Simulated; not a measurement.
Species: Db11+. Configuration: [Rn] 5f8 (the NIST ground configuration). Method: scalar-relativistic Kohn-Sham, LDA (Slater exchange, Perdew-Wang correlation), spin-unpolarised, spherical densities, finite nucleus; Fermi nuclear charge, rms radius 5.96 fm (estimated from 0.836 A^(1/3) + 0.57 fm); computed with a radial shooting solver on a logarithmic mesh with Libxc functionals.

Unscreened Slater integrals over Kohn-Sham orbitals (hartree). Empty in this configuration: 6d.

| integral | value |
|---|---|
| F0(6p,6p) | 0.74919 |
| F2(6p,6p) | 0.41429 |
| F0(6p,5f) | 0.86253 |
| F2(6p,5f) | 0.36721 |
| G2(6p,5f) | 0.17769 |
| G4(6p,5f) | 0.14444 |
| F0(6p,6s) | 0.80259 |
| G1(6p,6s) | 0.49728 |
| F0(6p,5d) | 0.89532 |
| F2(6p,5d) | 0.32637 |
| G1(6p,5d) | 0.091850 |
| G3(6p,5d) | 0.091737 |
| F0(6p,6d) | 0.67525 |
| F2(6p,6d) | 0.35676 |
| G1(6p,6d) | 0.41557 |
| G3(6p,6d) | 0.26789 |
| F0(5f,5f) | 1.1419 |
| F2(5f,5f) | 0.58811 |
| F4(5f,5f) | 0.39415 |
| F6(5f,5f) | 0.29365 |
| F0(5f,6s) | 0.96871 |
| G3(5f,6s) | 0.25610 |
| F0(5f,5d) | 1.2370 |
| F2(5f,5d) | 0.63013 |
| F4(5f,5d) | 0.42200 |
| G1(5f,5d) | 0.77979 |
| G3(5f,5d) | 0.49147 |
| G5(5f,5d) | 0.35485 |
| F0(5f,6d) | 0.74718 |
| F2(5f,6d) | 0.27012 |
| F4(5f,6d) | 0.14635 |
| G1(5f,6d) | 0.095830 |
| G3(5f,6d) | 0.091038 |
| G5(5f,6d) | 0.075359 |
| F0(6s,6s) | 0.87798 |
| F0(6s,5d) | 1.0170 |
| G2(6s,5d) | 0.18188 |
| F0(6s,6d) | 0.70849 |
| G2(6s,6d) | 0.23105 |
| F0(5d,5d) | 1.3639 |
| F2(5d,5d) | 0.72153 |
| F4(5d,5d) | 0.49505 |
| F0(5d,6d) | 0.76925 |
| F2(5d,6d) | 0.23304 |
| F4(5d,6d) | 0.11414 |
| G0(5d,6d) | 0.045786 |
| G2(5d,6d) | 0.060949 |
| G4(5d,6d) | 0.053734 |
| F0(6d,6d) | 0.62478 |
| F2(6d,6d) | 0.34396 |
| F4(6d,6d) | 0.23877 |

Derived for the open shells (J is the average intra-shell exchange parameter used in DFT+U). 5f: F4/F2 = 0.670, F6/F2 = 0.499, J = (286 F2 + 195 F4 + 250 F6)/6435 = 0.04949 hartree.

Time and hardware: the run behind this took 0.17 s (wall time) on one thread (processor not recorded).
